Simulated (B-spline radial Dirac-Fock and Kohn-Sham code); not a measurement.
Elastic scattering of 675 eV positrons by the Ra atom

Model: relativistic (Dirac) partial waves in the static field of the Dirac-Fock atom, without polarisation or absorption potentials. Program: a radial atomic solver.

Input file task.json (cfg lists n, l and occupation; rrms is the nuclear radius in fm):

```json
{"items": [{
  "Z": 88,
  "q": 0,
  "cfg": [[1, 0, 2], [2, 0, 2], [2, 1, 6], [3, 0, 2], [3, 1, 6], [3, 2, 10], [4, 0, 2], [4, 1, 6], [4, 2, 10], [4, 3, 14], [5, 0, 2], [5, 1, 6], [5, 2, 10], [6, 0, 2], [6, 1, 6], [7, 0, 2]],
  "A": 226,
  "rrms": 5.7211,
  "do": "elastic",
  "energies": [[675.0, 1]],
  "theta": [0, 0.5, 1, 2, 4, 8, 12, 16, 24, 32, 45, 60, 75, 90, 105, 120, 135, 150, 165, 180]
}]}
```

Run with: `python xray2_run.py task.json out`

```csv
θ (°),dσ/dΩ (Å²/sr)
0,138
0.5,136
1,131
2,111
4,62.4
8,15.8
12,5.37
16,2.32
24,0.762
32,0.357
45,0.144
60,0.0681
75,0.0392
90,0.0257
105,0.0185
120,0.0143
135,0.0119
150,0.0104
165,0.00963
180,0.00939
```

The total elastic cross section is 5.07 Å², the first transport cross section 0.396 Å² and the second, weighted with (3/2) sin²θ, 0.735 Å². The mean deflection is ⟨1 − cos θ⟩ = 0.0782, and 1.9 % of the collisions scatter beyond 90°.

Values without a named source are computed, but for edge energies of neutral atoms, which are taken from tables.
